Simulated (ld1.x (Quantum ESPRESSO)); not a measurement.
B: what ld1.x (Quantum ESPRESSO) 7.5 does with a changed input

Command:

```bash
ld1.x < B.in > B.out
```

Input:

```
&input
   title='B', zed=5., rel=1, dft='PBE', iswitch=3,
   config='[He] 2s1.75 2p1.25',
   nld=2, rlderiv=3.15, eminld=-3.0, emaxld=5.0, deld=0.02
 /
 &inputp
   pseudotype=3, tm=.true., lloc=-1, rcloc=1.45,
   nlcc=.true., rcore=1.20,
   which_augfun='PSQ', rmatch_augfun_nc=.true.,
   file_pseudopw='B.UPF', file_wfcaegen='ae.wfc', file_wfcncgen='nc.wfc', file_beta='beta', file_chi='chi', file_wfcusgen='us.wfc'
 /
4
2S  1  0   1.75   0.00  1.45  1.65  0.0
4S  1  0   0.00   3.40  1.45  1.65  0.0
2P  2  1   1.25   0.00  2.15  2.90  0.0
2P  2  1   0.00   0.65  2.15  2.90  0.0
 &test
   configts(1)='2s1.75 2p1.25'
 /
```

This is an input that runs to its end, with one change: label 2S replaced by a shell that config does not hold. The unchanged file is no sound one. The ghost test of this file was not conclusive. Its overlap operator is not positive definite in a basis up to 400 Ry (lowest eigenvalue p -0.24), so the file is unfit for use: the generalised eigenproblem breaks down once the basis is large enough, and its test numbers describe a broken file.

How does the run end?

The program refuses the input: "ld1_setup: no all electron for this ps".

```
Program LD1 v.7.5

 %%%%%%%%%%%%%%%%%%%%%%%%%%%%%%%%%%%%%%%%%%%%%%%%%%%%%%%%%%%%%%%%%%%%%%%%%%%%%%
     Error in routine ld1_setup (2):
     no all electron for this ps
 %%%%%%%%%%%%%%%%%%%%%%%%%%%%%%%%%%%%%%%%%%%%%%%%%%%%%%%%%%%%%%%%%%%%%%%%%%%%%%

     stopping ...
```
